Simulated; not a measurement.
Reactions of `[SiH3][O][Ga]([Br])[Br]`.

Gas-phase electronic energies from the program, PBE0-D4/def2-TZVP geometries. CBS: MP2 limit from def2 TZ/QZ plus the TZ coupled-cluster correction, frozen cores. This one scheme is used for every species. Functionals use def2-TZVPP. For Br, Ga, Sc outer-core shells are correlated without core-valence functions, which leaves a few kJ/mol of doubt a bond. Scalar relativity is left out up to krypton. Each species was taken in one conformer, which may not be the lowest.

| reaction | MP2/CBS(def2) (kJ/mol) | r2SCAN-D4 (kJ/mol) | ωB97M-V (kJ/mol) |
| --- | --- | --- | --- |
| `[SiH3][O][Ga]([Br])[Br]` → `[OH][Ga]([Br])[Br]` + `[SiH2]` | 356 | 350 | 327 |
| `[SiH3][O][Ga]([Br])[Br]` + `CC(C)OB(N)F` → `CC(C)[O][Ga]([Br])[O][SiH3]` + `NB(F)Br` | 105 | 112 | 117 |
| `[SiH3][O][Ga]([Br])[Br]` + `[OH][GaH][F]` → `[F][GaH][O][SiH3]` + `[OH][Ga]([Br])[Br]` | -5 | -7 | -7 |
| `[SiH3][O][Ga]([Br])[Br]` + `C[N](C)[Sc]([F])[O][SiH3]` → `C[N](C)[Ga]([Br])[Br]` + `[F][Sc]([O][SiH3])[O][SiH3]` | -81 | -66 | -71 |
| `[SiH3][O][Ga]([Br])[Br]` + H₂ → `[SiH3][O][GaH][Br]` + HBr | 106 | 98 | 92 |
| `[SiH3][O][Ga]([Br])[Br]` + `NBF` → `NB(F)[SiH3]` + `[OH][Ga]([Br])[Br]` | 129 | 113 | 120 |
| `[SiH3][O][Ga]([Br])[Br]` + `C[SiH](S)Cl` → `[CH3][Ga]([Br])[Br]` + `[SiH3]O[SiH](S)Cl` | -54 | -50 | -53 |
| `[SiH3][O][Ga]([Br])[Br]` + `N[SiH2]S` → `[SiH3]N[SiH2]S` + `[OH][Ga]([Br])[Br]` | 40 | 39 | 39 |
| `[SiH3][O][Ga]([Br])[Br]` + `OC(O)O` → `[OH][Ga]([Br])[Br]` + `OC(O)O[SiH3]` | 13 | 10 | 11 |
| `[SiH3][O][Ga]([Br])[Br]` + CH₃OH → `C[O][Ga]([Br])[O][SiH3]` + HBr | 72 | 71 | 72 |

Problem. Give the CCSD(T)/CBS values in the same order. (Best estimate.)

Solution. The program gave: 334, 110, -5, -78, 97, 121, -53, 40, 13, 70 kJ/mol.

Largest T1 diagnostic: 0.015, for `[F][Sc]([O][SiH3])[O][SiH3]`.

Wall-clock times of runs on species here (2 to 18 atoms): PBE0-D4/def2-TZVPP single point (25 runs), 0.05 to 12 s each on 2 to 4 threads, plus one NVIDIA H100 GPU for 5 of the runs; PBE0-D4/def2-TZVP vibrational analysis (20 runs), 0.15 s to 3.4 min each on 2 to 4 threads, plus one NVIDIA H100 GPU for 6 of the runs. They ran on various AMD EPYC and Arm Neoverse processors (where recorded). Some hosts and some GPUs were shared, and the program was a development build.
